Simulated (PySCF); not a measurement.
Screening by computed properties: pick the candidate that meets the target.

Each SMILES stands for a single optimised conformer of the isolated species, non-relativistic unless stated. Electronic properties by PySCF.

Dipoles, sizes and rotational constants follow the conformer. The torsions of the flexible species, by atom-mapped SMILES:
- `[CH2+:1][CH:2][C:3]#[C:4][C:5]#[C:6][CH2:7][SiH2:8][F:9]`: C6–C7–Si8–F9 -52°
- `[O:1]=[S@@:2]([CH:3][CH2:4][F:5])[CH2:6][F:7]`: O1–S2–C3–C4 -19°, S2–C3–C4–F5 -124°, O1–S2–C6–F7 -170°
- `[H]/[C:1]=[C:2](/[CH3:3])[O:4][CH2:5][CH3:6]`: C1–C2–O4–C5 -174°, C2–O4–C5–C6 179°
- `[CH3:1][CH+:2][C:3]([F:4])[Cl:5]`: C1–C2–C3–F4 0°
- `[CH2:1]=[C:2]1[CH2:3][C@@H:4]([S:5][SiH2:6])[Si@H:7]1[F:8]`: C3–C4–S5–Si6 61°
- `[CH2:1]/[CH:2]=[C:3](\[CH3:4])[O:5][CH3:6]`: C2–C3–O5–C6 0°
- `[CH2:1]=[C:2]1[C@@H:3]([CH:4]=[O:5])[C@@H:6]1[NH:7][C:8]=[O:9]`: C2–C3–C4–O5 -147°, C3–C6–N7–C8 137°, C6–N7–C8–O9 0°

Question: Wanted: smallest rotational constant between 0.8 GHz and 1.4 GHz (GFN2-xTB) and isotropic g value below 2.0049 (unrestricted B3LYP/pcH-1, mean-field spin–orbit), at GFN2-xTB geometries. Which candidate meets both?
A. `C[CH+][C](F)Cl` [radical]
B. `C(O/C(=[C]\[H])C)C` [radical]
C. `O(C)/C(=C/[CH2])C` [radical]
D. `O=[S@@]([CH]CF)CF` [radical]
E. `[CH2+][CH]C#CC#CC[SiH2]F` [radical]
F. `C=C1C[C@@H](S[SiH2])[Si@H]1F` [radical]
G. `C=C1[C@@H](C=O)[C@@H]1N[C]=O` [radical]

Answer: D. Computed values:
```
                               species  smallest rotational constant  isotropic g value
    [CH2+][CH]C#CC#CC[SiH2]F [radical]                     0.376 GHz            2.00472
C=C1[C@@H](C=O)[C@@H]1N[C]=O [radical]                     0.755 GHz            2.00169
C=C1C[C@@H](S[SiH2])[Si@H]1F [radical]                     0.837 GHz            2.00500
           O=[S@@]([CH]CF)CF [radical]                     0.982 GHz            2.00254
          C(O/C(=[C]\[H])C)C [radical]                     1.743 GHz            2.00209
           O(C)/C(=C/[CH2])C [radical]                     1.863 GHz            2.00295
              C[CH+][C](F)Cl [radical]                     1.958 GHz            2.00873
```

Timing: 7 timed runs behind this (inputs of 9 to 16 atoms) took 23 s to 2.2 min of wall time each (median 46 s), on one thread of various AMD EPYC and Arm Neoverse processors. The hosts were shared with other jobs, which can slow a run.
